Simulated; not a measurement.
The numbers below are computed, except where a source is named.
Correlation energies from several functionals, in hartree. Species: Cs [Xe] 6s1; Bi [Hg] 6p3; Eu60+ [He] 2s1; O7+ 1s1; B2+ [He] 2s1. Level of theory: non-relativistic Kohn-Sham, r2SCAN, spin-polarised, spherical densities, point nucleus; meta-GGA in the generalised Kohn-Sham scheme (a radial shooting solver on a logarithmic mesh with Libxc functionals). Every spin shell is full or empty, so the densities are truly spherical. Functionals are evaluated on that one density, not self-consistently.

functional       Cs       Bi      Eu60+         O7+        B2+
PW92        -5.2571  -8.6281   -0.38302   -0.046810   -0.18951
PZ          -5.2578  -8.6343   -0.38375   -0.047155   -0.18869
Wigner      -2.9011  -4.4162   -0.11980           0   -0.11094
PBEsol      -3.3410  -5.6986  -0.078020  -0.0087530  -0.071300
LYP         -2.7790  -4.4763  -0.096053           0  -0.067010
AM05        -4.9038  -8.1369   -0.33542   -0.040846   -0.16582
OP (B88)    -2.6985  -4.3852  -0.091746           0  -0.072833
revTPSS     -2.9927  -5.1330  -0.059145           0  -0.056469
r2SCAN      -2.9675  -5.1371  -0.063450           0  -0.052813
Tao-Mo      -2.8579  -4.9783  -0.041718           0  -0.038481

Run times: 5 timed runs behind this needed 0.04 to 0.28 s of wall time each (median 0.08 s), on one thread (processor not recorded).
